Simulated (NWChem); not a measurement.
C$_{2}$H$_{3}$FO$_{2}$Si; SMILES O=C1O[SiH2][C@H]1F

```xyz
9

O     -1.1984     1.7316    -0.1102
C     -0.6890     0.6766     0.0729
O     -1.2990    -0.5438    -0.0261
Si     0.1738    -1.4486    -0.0827
C      0.7604     0.2915     0.4268
F      1.7269     1.0066    -0.1928
H      0.5075    -1.9095    -1.4529
H      0.1918    -2.5497     0.9125
H      0.8754     0.3692     1.5250
```
Atoms are numbered in this order, from 1.

Results from NWChem. All runs use the structure optimised with PBE0/def2-SVP. Total energies of different functionals are on different scales.

| level | energy (Ha) | highest occupied level (eV) | orbital gap (eV) | dipole (D) |
|---|---|---|---|---|
| PBE/def2-TZVP | -617.4668 | -6.72 | 4.85 | 3.95 |
| B3LYP/def2-TZVP | -617.9763 | -7.99 | 6.73 | 4.32 |
| PW6B95/def2-TZVP | -618.5869 | -8.38 | 7.33 | 4.33 |
| BLYP/def2-TZVP | -617.9016 | -6.62 | 4.86 | 4.03 |
| TPSSh/def2-TZVP | -617.9761 | ___ | ___ | ___ |
| LDA (Slater exchange, VWN5)/def2-TZVP | -614.4185 | -6.94 | 4.80 | 4.08 |

Some entries are withheld; supply them.


- TPSSh/def2-TZVP, highest occupied level (eV): -7.37
- TPSSh/def2-TZVP, orbital gap (eV): 6.02
- TPSSh/def2-TZVP, dipole (D): 4.16
